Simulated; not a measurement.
System: C$_{2}$H$_{2}$BrF, charge 0, singlet. C2H2BrF ((Z)-1-bromo-2-fluoroethene, SMILES F/C=C\Br).
B3LYP-D3(BJ)/def2-TZVP minimum from the program:
```
C
C 1 1.3202
F 2 1.3367 1 123.42
H 1 1.0778 2 120.85 3 -180.00
H 2 1.0822 1 123.40 4 0.00
Br 1 1.8843 4 115.40 2 -180.00
```
Charge 0, spin multiplicity 1.

Atomisation energy term by term, kcal/mol (programs: the program). UHF or UKS for unpaired electrons; spin-orbit terms are left out. Correlated methods leave the cores frozen (noble-gas shells, and filled d and f shells in the p block). No relativity. CBS(X,Y): correlation extrapolated as X^-3, Hartree-Fock from the larger set (Q,5: extrapolated as (X+1)exp(-9√X)). A bracket is a step between two methods taken in the basis named. Where a partner has so few electrons that a lower coupled-cluster level is exact, that level stands in. Spin-orbit terms, left out, reach several kcal/mol for Br and I, and more for heavier atoms.

| term | basis | kcal/mol |
|---|---|---|
| Hartree-Fock | CBS(cc-pVQZ,cc-pV5Z) | 374.42 |
| CCSD correlation | CBS(cc-pVQZ,cc-pV5Z) | 148.17 |
| (T) | CBS(cc-pVQZ,cc-pV5Z) | 13.40 |
| CCSDT(Q) - CCSD(T) | cc-pVDZ | 0.70 |
| minus zero-point energy | B3LYP-D3(BJ)/def2-TZVP, harmonic | -21.93 |
| sum: D0 |  | 514.8 |
